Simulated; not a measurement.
Reactions of AlFH₄Si, SMILES `F[SiH2][AlH2]`.

Program: an electronic-structure code. Geometries: PBE0-D4/def2-TZVP. ΔE: electronic, gas phase. CCSD(T)/CBS is the MP2 limit (def2-TZVPP, def2-QZVPP) plus CCSD(T) − MP2 in def2-TZVPP, frozen cores. This one scheme is used for every species. Functionals use def2-TZVPP. B3LYP here is the variant with VWN-RPA as its local correlation; programs differ in this. For Ga outer-core shells are correlated without core-valence functions, which leaves a few kJ/mol of doubt a bond. Scalar relativity is left out up to krypton. Each species was taken in one conformer, which may not be the lowest.

```
                                                                      reaction  CCSD(T)/CBS(def2) (kcal/mol)
                 `F[SiH2][AlH2]` + `CB[SiH2]O` → `CB[SiH2][SiH2][AlH2]` + `OF`                         142.5
             `F[SiH2][AlH2]` + `CC1(F)C=C1` → `C[C]1([AlH2])C=C1` + `F[SiH2]F`                             ?
               `F[SiH2][AlH2]` + `B[O][GaH2]` → `[AlH2][O][GaH2]` + `B[SiH2]F`                          -1.6
                                         `F[SiH2][AlH2]` → `[AlH3]` + `F[SiH]`                          46.6
                          `F[SiH2][AlH2]` + CH₃NH₂ → `C[NH][AlH2]` + `F[SiH3]`                             ?
           `F[SiH2][AlH2]` + `NB(S)O[SiH3]` → `N[SiH2][AlH2]` + `FB(S)O[SiH3]`                          10.7
`F[SiH2][AlH2]` + `O[SiH2]S[SiH](O)O` → `O[SiH](F)[AlH2]` + `O[SiH](O)S[SiH3]`                          -0.6
  `F[SiH2][AlH2]` + `[CH3][AlH][SiH3]` → `[CH3][Al]([AlH2])[SiH3]` + `F[SiH3]`                          -3.8
              `F[SiH2][AlH2]` + `[NH2][AlH2]` → `[NH2][AlH][AlH2]` + `F[SiH3]`                          -2.8
             `F[SiH2][AlH2]` + `C=NC(=N)OC` → `COC(=N)[SiH2]F` + `C=[N][AlH2]`                             ?
```

Q: Fill in the missing values. (An estimate is asked.)

A: Computed: `F[SiH2][AlH2]` + `CC1(F)C=C1` → `C[C]1([AlH2])C=C1` + `F[SiH2]F`: -45.4 kcal/mol; `F[SiH2][AlH2]` + CH₃NH₂ → `C[NH][AlH2]` + `F[SiH3]`: -26.4 kcal/mol; `F[SiH2][AlH2]` + `C=NC(=N)OC` → `COC(=N)[SiH2]F` + `C=[N][AlH2]`: -25.2 kcal/mol.

Largest T1 diagnostic: 0.016, for `B[O][GaH2]`.

Wall times of runs on species here (3 to 15 atoms): PBE0-D4/def2-TZVPP single point (28 runs), 0.3 to 6 s each on 2 to 4 threads, plus one NVIDIA H100 GPU for one of the runs; PBE0-D4/def2-TZVP vibrational analysis (24 runs), 3.3 s to 5.3 min each on 2 to 4 threads, plus one NVIDIA H100 GPU for one of the runs. They ran on various AMD EPYC, Arm Neoverse and Intel Xeon processors (where recorded). Some hosts and some GPUs were shared with other jobs. The program was a development build.
